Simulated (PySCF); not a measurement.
Positional isomers: quinoline boryl. All species are isolated molecules in the gas phase. One relaxed conformer stands for each flexible species; it need not be the lowest. Strings in code marks are SMILES.

Calculation: PBE-D3(BJ)/def2-TZVP // B3LYP-D3(BJ)/def2-SVP run with PySCF 2.14.0. All candidates: neutral, multiplicity 1. Excitations are Tamm–Dancoff values on a coarser integration grid. The basis has no diffuse functions, so Rydberg states are missing or too high.

```
Quantity               Value
-------------------  -------
HOMO–LUMO gap        2.87 eV
T1 excitation (TDA)  2.67 eV
S1 excitation (TDA)  2.91 eV
```

Problem. Name which member has these values.
(A) `Bc1ccc2ccccc2n1`
(B) `Bc1ccc2ncccc2c1`
(C) `Bc1cccc2cccnc12`
(D) `Bc1cnc2ccccc2c1`

Solution. B, `Bc1ccc2ncccc2c1`. The others give `Bc1ccc2ccccc2n1`: 2.45 eV, 2.23 eV, 2.62 eV; `Bc1cccc2cccnc12`: 2.68 eV, 2.60 eV, 2.72 eV; `Bc1cnc2ccccc2c1`: 2.66 eV, 2.59 eV, 2.70 eV
